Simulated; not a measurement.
Consider the cleavage of the B–Si bond: `CB(F)[SiH2][AlH2]` + `BNC` → `BN(C)B(C)F` + `[AlH2][SiH3]`.

Program: an electronic-structure code. Geometries: PBE0-D4/def2-TZVP. ΔE: electronic, gas phase. CCSD(T)/CBS adds triple-zeta CCSD(T) − MP2 to the extrapolated MP2 energy (def2 sets, frozen cores). This one scheme is used for every species. Each species was taken in one conformer, which may not be the lowest.

| species | HF/def2-TZVPP energy (Eh) |
| --- | --- |
| `CB(F)[SiH2][AlH2]` | -697.04078 |
| `BNC` | -120.56779 |
| `BN(C)B(C)F` | -283.90371 |
| `[AlH2][SiH3]` | -533.75097 |

**Question.** Work out ΔE.

**Answer.** ΔE = (-283.90371) + (-533.75097) − (-697.04078) − (-120.56779) = -0.04611 Eh = -1.25 eV. CCSD(T)/CBS gives -1.11 eV.

Largest T1 diagnostic among the species: 0.014.

In def2-TZVPP, CCSD(T) changes the Hartree–Fock value by +0.13 eV (the triples alone add +0.02 eV) and MP2 changes it by +0.08 eV. The D4 term adds −0.03 eV with B3LYP and −0.02 eV with PBE0; it sums over pairs of atoms, weighted by their polarisabilities, and B3LYP, whose exchange is more repulsive, gets the larger term. From PBE to PBE0 (25 % exact exchange), in def2-TZVPP and without D4, ΔE moves by −0.10 eV.

B3LYP here is the variant with VWN-RPA as its local correlation; programs differ in this.

Wall times of runs on species here (7 to 14 atoms): PBE0-D4/def2-TZVPP single point (4 runs), 0.85 to 3.7 s each; CCSD(T)/def2-TZVPP single point (4 runs), 9 s to 19 min each. They ran on 2 to 4 threads of Arm Neoverse V1 or Arm Neoverse V2 (where recorded). Some hosts were shared with other jobs. The program was a development build.
